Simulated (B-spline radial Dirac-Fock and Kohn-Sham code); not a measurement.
Level of theory: Dirac-Fock (average of configuration) total-energy differences with a finite nucleus, the Breit interaction including its frequency dependence, and self-energy and vacuum-polarisation corrections; a radial finite-basis atomic code. Electron correlation is not included.

Question: An atom or ion in its tabulated ground configuration has these computed binding energies (the last is its least bound level). Which is it?

```
level  binding energy (eV)
   L2              19783.6
   M3               5063.1
   N1               2390.5
   N2               2238.9
   N4               1795.9
   N5               1757.3
 N6,7               1454.1
```

Answer: Ra³⁵⁺: Z = 88 with 53 electrons, [Kr] 4d10 4f7.

Question: An atom or ion in its tabulated ground configuration has these computed binding energies (the last is its least bound level). Which is it?

```
level  binding energy (eV)
    K              66621.9
   L2              12025.6
   M1               3864.6
   M3               3368.3
   M4               2977.8
   M5               2922.1
 N4,5               1301.6
```

Answer: Hf³²⁺: Z = 72 with 40 electrons, [Kr] 4d4. The hydrogen-like estimate √(E/Ry) = 70.0 for the K level lies 2.0 below Z (screening lowers it, relativity raises it); the outermost level, at 1301.6 eV, fixes the charge.

Question: Identify the element and charge state from the binding energies below (tabulated ground configuration; the least bound level is included).

```csv
level,binding energy (eV)
1s,65776.4
2s,13278.5
2p1/2,12765.5
2p3/2,11652.2
3s,4707.3
3p1/2,4488.0
3d,3857.5
```

Answer: Lu⁴⁵⁺: Z = 71 with 26 electrons, [Ar] 3d8. The hydrogen-like estimate √(E/Ry) = 69.5 for the K level lies 1.5 below Z (screening lowers it, relativity raises it); the outermost level, at 3857.5 eV, fixes the charge.

Question: An atom or ion in its tabulated ground configuration has these computed binding energies (the last is its least bound level). Which is it?

| level | binding energy (eV) |
| --- | --- |
| K | 7219.2 |
| L1 | 959.2 |
| L2 | 831.5 |
| L3 | 819.4 |
| M2 | 155.0 |
| M3 | 153.3 |
| M4,5 | 96.49 |

Answer: Fe⁵⁺: Z = 26 with 21 electrons, [Ar] 3d3. The hydrogen-like estimate √(E/Ry) = 23.0 for the K level lies 3.0 below Z; the outermost level, at 96.49 eV, fixes the charge.
